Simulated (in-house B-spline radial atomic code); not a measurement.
Whole-atom quantities along the 76-electron series, configuration [Xe] 4f14 5d8. Breit and QED terms are first order and not part of the total energy; the density at the nucleus is averaged over the nuclear charge. Computed with a radial B-spline atomic code at the basis-set limit: Dirac-Hartree-Fock, average of the configuration, finite nuclei.

For ions that NIST doesn't list, the configuration is carried over from the isoelectronic series.

```tsv
ion	Z	E/Z² (Eh)	Σ<r²> (bohr²)	n(0)/Z³ (bohr⁻³)	Lamb diamagnetic shielding (ppm)	repulsion over attraction	Breit energy (eV)	vacuum polarisation (eV)	Dirac less non-relativistic energy (Eh)
Rg35+	111	-3.7027	7.4417	19.414	19631.8	0.10167	2019.11	-738.3	-6093.12
Cn36+	112	-3.7258	7.2065	20.604	20023.4	0.10026	2092.7	-789.36	-6388.45
Fl38+	114	?	?	?	?	?	?	?	?
Mc39+	115	-3.7973	6.5622	24.83	21274.9	0.096	2329.62	-967.8	-7359.84
Lv40+	116	?	?	?	?	?	?	?	?
Ts41+	117	-3.8472	6.178	28.199	22180.2	0.093139	2502.28	-1111.03	-8085.24
Og42+	118	-3.8728	5.9978	30.116	22657.8	0.091699	2593.54	-1191.55	-8474.17
```

Problem. Fill in the row of Fl38+.

Solution. E/Z² (Eh): -3.7731; Σ<r²> (bohr²): 6.7674; n(0)/Z³ (bohr⁻³): 23.277; Lamb diamagnetic shielding (ppm): 20843.7; repulsion over attraction: 0.097427; Breit energy (eV): 2247.79; vacuum polarisation (eV): -903.56; Dirac less non-relativistic energy (Eh): -7020.82.

Problem. Fill in the row of Lv40+.

Solution. E/Z² (Eh): -3.822; Σ<r²> (bohr²): 6.3659; n(0)/Z³ (bohr⁻³): 26.424; Lamb diamagnetic shielding (ppm): 21719.3; repulsion over attraction: 0.094574; Breit energy (eV): 2414.33; vacuum polarisation (eV): -1036.49; Dirac less non-relativistic energy (Eh): -7713.92.

Problem. With what power of Z does the column «vacuum polarisation (eV)» change over this range?

Solution. A fit of the logarithm of its size against log Z from Z = 111 to 118 has slope 7.82.

Run times: 14 timed runs behind this took 0.07 to 1.2 s of wall time each (median 0.42 s), on one thread (processor not recorded).
